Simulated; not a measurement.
Nudged elastic band run: AlCl$_{2}$H$_{4}$N

The input (input.yaml):

```yaml
crystal:
  periodic: [false, false, false]
  atoms:
    - { symbol: Al, position_ang: [-0.768138, 0.268735, 0.63206] }
    - { symbol: H, position_ang: [-0.717366, 1.830392, 0.885431] }
    - { symbol: Cl, position_ang: [-2.348894, -0.480316, -0.596857] }
    - { symbol: Cl, position_ang: [-0.195198, -1.011459, 2.245542] }
    - { symbol: H, position_ang: [1.301553, 0.754448, -0.882964] }
    - { symbol: "N", position_ang: [0.80081, -0.094459, -0.624239] }
    - { symbol: H, position_ang: [0.464387, -0.536994, -1.479521] }
    - { symbol: H, position_ang: [1.462845, -0.730348, -0.179454] }
basis:
  gaussian: { orbitals: "6-31G*" }
hamiltonian:
  xc: pbe0
  dispersion: d4
neb:
  order_check: false
  images: 9
  f_tol: 0.05
  max_iterations: 60
  final_atoms:
    - { symbol: Al, position_ang: [-0.54056977, -0.55695641, 0.31030402] }
    - { symbol: H, position_ang: [-0.29565381, 2.23248054, 0.61685517] }
    - { symbol: Cl, position_ang: [-2.43886844, -0.15888582, -0.4727726] }
    - { symbol: Cl, position_ang: [-0.28231203, -0.65952398, 2.38346479] }
    - { symbol: H, position_ang: [0.2682124, 2.06119545, 0.15872596] }
    - { symbol: "N", position_ang: [0.80833336, -0.88884561, -0.76653644] }
    - { symbol: H, position_ang: [0.74224211, -0.89912977, -1.7745045] }
    - { symbol: H, position_ang: [1.73861517, -1.1303354, -0.45553838] }
  initial_path:
    images:
      - { positions_ang: [[-0.768138, 0.268735, 0.63206], [-0.717366, 1.830392, 0.885431], [-2.348894, -0.480316, -0.596857], [-0.195198, -1.011459, 2.245542], [1.301553, 0.754448, -0.882964], [0.80081, -0.094459, -0.624239], [0.464387, -0.536994, -1.479521], [1.462845, -0.730348, -0.179454]] }
      - { positions_ang: [[-0.79329105, 0.17196806, 0.63510208], [-0.58502842, 1.77837577, 0.76983056], [-2.40146371, -0.44211498, -0.55981332], [-0.24090719, -0.97238597, 2.29969511], [1.13873507, 0.78794137, -0.74637309], [0.81761744, -0.12753483, -0.64092862], [0.53271205, -0.4971473, -1.52616894], [1.53162481, -0.69910312, -0.23134578]] }
      - { positions_ang: [[-0.81844411, 0.07520112, 0.63814417], [-0.45269084, 1.72635954, 0.65423012], [-2.45403342, -0.40391397, -0.52276964], [-0.28661639, -0.93331295, 2.35384822], [0.97591714, 0.82143475, -0.60978218], [0.83442487, -0.16061066, -0.65761824], [0.60103711, -0.45730061, -1.57281689], [1.60040462, -0.66785823, -0.28323756]] }
      - { positions_ang: [[-0.84359716, -0.02156582, 0.64118625], [-0.32035325, 1.67434332, 0.53862968], [-2.50660313, -0.36571295, -0.48572595], [-0.33232558, -0.89423992, 2.40800132], [0.81309921, 0.85492812, -0.47319126], [0.85123231, -0.19368648, -0.67430786], [0.66936216, -0.41745391, -1.61946483], [1.66918443, -0.63661335, -0.33512934]] }
      - { positions_ang: [[-0.86875021, -0.11833276, 0.64422833], [-0.18801567, 1.62232709, 0.42302924], [-2.55917284, -0.32751193, -0.44868227], [-0.37803477, -0.8551669, 2.46215443], [0.65028128, 0.8884215, -0.33660035], [0.86803975, -0.22676231, -0.69099748], [0.73768722, -0.37760721, -1.66611277], [1.73796424, -0.60536847, -0.38702112]] }
      - { positions_ang: [[-0.89390326, -0.2150997, 0.64727041], [-0.05567809, 1.57031086, 0.3074288], [-2.61174255, -0.28931092, -0.41163859], [-0.42374397, -0.81609387, 2.51630754], [0.48746336, 0.92191487, -0.20000944], [0.88484719, -0.25983814, -0.7076871], [0.80601227, -0.33776052, -1.71276072], [1.80674405, -0.57412359, -0.4389129]] }
      - { positions_ang: [[-0.82323656, -0.28347104, 0.57987714], [-0.10367323, 1.7027448, 0.36931407], [-2.57716773, -0.2632259, -0.42386539], [-0.39545758, -0.78477989, 2.48973899], [0.44361316, 1.14977099, -0.12826236], [0.86954442, -0.38563963, -0.71945697], [0.79325824, -0.45003437, -1.72510947], [1.79311828, -0.68536595, -0.442238]] }
      - { positions_ang: [[-0.75256987, -0.35184238, 0.51248386], [-0.15166838, 1.83517873, 0.43119934], [-2.54259291, -0.23714088, -0.43609219], [-0.36717119, -0.75346592, 2.46317044], [0.39976297, 1.3776271, -0.05651528], [0.85424166, -0.51144113, -0.73122684], [0.78050421, -0.56230822, -1.73745823], [1.7794925, -0.79660831, -0.44556309]] }
      - { positions_ang: [[-0.68190317, -0.42021372, 0.44509058], [-0.19966352, 1.96761267, 0.49308462], [-2.50801808, -0.21105586, -0.448319], [-0.3388848, -0.72215194, 2.43660189], [0.35591278, 1.60548322, 0.0152318], [0.83893889, -0.63724262, -0.74299671], [0.76775018, -0.67458207, -1.74980699], [1.76586672, -0.90785067, -0.44888819]] }
      - { positions_ang: [[-0.61123647, -0.48858507, 0.3776973], [-0.24765866, 2.1000466, 0.55496989], [-2.47344326, -0.18497084, -0.4605458], [-0.31059842, -0.69083796, 2.41003334], [0.31206259, 1.83333933, 0.08697888], [0.82363613, -0.76304411, -0.75476658], [0.75499614, -0.78685592, -1.76215575], [1.75224095, -1.01909304, -0.45221328]] }
      - { positions_ang: [[-0.54056977, -0.55695641, 0.31030402], [-0.29565381, 2.23248054, 0.61685517], [-2.43886844, -0.15888582, -0.4727726], [-0.28231203, -0.65952398, 2.38346479], [0.2682124, 2.06119545, 0.15872596], [0.80833336, -0.88884561, -0.76653644], [0.74224211, -0.89912977, -1.7745045], [1.73861517, -1.1303354, -0.45553838]] }
```

Run as:

```bash
$ dft run input.yaml --threads 2 --pin off --max-ram 3072MiB --backend cpu --events-out ev --progress --plain --runs-dir out
```

Output, in part (warnings, iteration lines, the closing report on the highest movable image, with atoms numbered from 0):

```
NEB end point (image 0): max|allowed force component| = 1.592e-2 eV/Å (the criterion of neb.relax_end_points is 1.000e-2)
NEB end point (image 10): max|allowed force component| = 1.932e-3 eV/Å (the criterion of neb.relax_end_points is 1.000e-2)
NEB iter   1: max|band force component| = 3.682e0 eV/Å  barrier→ = 2.5702 eV  barrier← = 1.5448 eV  Δτ_max = 0.2000 Å  (262 SCF iters)
NEB iter   2: max|band force component| = 1.552e0 eV/Å  barrier→ = 1.7575 eV  barrier← = 0.7321 eV  Δτ_max = 0.2000 Å  (244 SCF iters)
NEB iter   3: max|band force component| = 2.903e0 eV/Å  barrier→ = 2.1087 eV  barrier← = 1.0833 eV  Δτ_max = 0.0999 Å  (245 SCF iters)
NEB iter   4: max|band force component| = 4.583e-1 eV/Å  barrier→ = 1.7772 eV  barrier← = 0.7518 eV  CI = image 5  Δτ_max = 0.1094 Å  (250 SCF iters)
NEB iter   5: max|band force component| = 4.404e-1 eV/Å  barrier→ = 1.7490 eV  barrier← = 0.7236 eV  CI = image 5  Δτ_max = 0.0591 Å  (231 SCF iters)
NEB iter   6: max|band force component| = 1.438e-1 eV/Å  barrier→ = 1.7321 eV  barrier← = 0.7067 eV  CI = image 5  Δτ_max = 0.0146 Å  (223 SCF iters)
NEB iter   7: max|band force component| = 6.424e-2 eV/Å  barrier→ = 1.7311 eV  barrier← = 0.7057 eV  CI = image 5  Δτ_max = 0.0071 Å  (205 SCF iters)
NEB iter   8: max|band force component| = 1.640e-2 eV/Å  barrier→ = 1.7309 eV  barrier← = 0.7055 eV  CI = image 5  Δτ_max = 0.0000 Å  (406 SCF iters)
Total energy: -33186.40818608 eV, -1219.5780062832 hartree
Atom 0 at    -0.665465    -0.154828     0.475619 Å, force     0.001927     0.000576     0.001421 eV/Å
Atom 1 at    -0.147565     1.564102     0.391006 Å, force    -0.000749    -0.000048    -0.001604 eV/Å
Atom 2 at    -2.540523    -0.308468    -0.453009 Å, force     0.001050     0.000584    -0.000264 eV/Å
Atom 3 at    -0.353484    -0.823396     2.439620 Å, force     0.000406    -0.000015    -0.000385 eV/Å
Atom 4 at     0.488308     1.062487    -0.178659 Å, force    -0.000215    -0.002647     0.003905 eV/Å
Atom 5 at     0.815967    -0.265027    -0.663632 Å, force     0.002488     0.000010    -0.010688 eV/Å
Atom 6 at     0.703975    -0.418020    -1.661528 Å, force    -0.003785     0.000176     0.000013 eV/Å
Atom 7 at     1.698785    -0.656849    -0.349418 Å, force    -0.001121     0.001365     0.007602 eV/Å
Dipole moment:     0.658873     0.054769    -0.489175 e Å
```

The run converged. A vibrational analysis at the climbing image gives one clearly imaginary mode, 1242i cm⁻¹: a first-order saddle point. The orbitals stay closed-shell, which can raise the energy where a bond breaks towards radicals; this wasn't checked here.

Final band (atoms are numbered from 1 in the order of the input):

```csv
image,path coordinate (Å),energy (eV),Al1–H2 (Å),H5–N6 (Å),H2–H5 (Å)
0,0.00,0.00,1.58,1.02,2.89
1,0.34,0.04,1.58,1.02,2.53
2,0.69,0.19,1.59,1.02,2.16
3,1.03,0.48,1.61,1.03,1.76
4,1.37,1.15,1.69,1.14,1.35
5,1.72,1.73,1.80,1.45,0.99
6,2.06,1.44,1.98,1.81,0.81
7,2.41,1.18,2.21,2.15,0.76
8,2.75,1.07,2.43,2.49,0.75
9,3.09,1.03,2.63,2.81,0.75
10,3.44,1.03,2.82,3.14,0.75
```

Run time: 2.7 min on 2 threads of Arm Neoverse V1, on a shared host, peak memory 0.17 GiB.
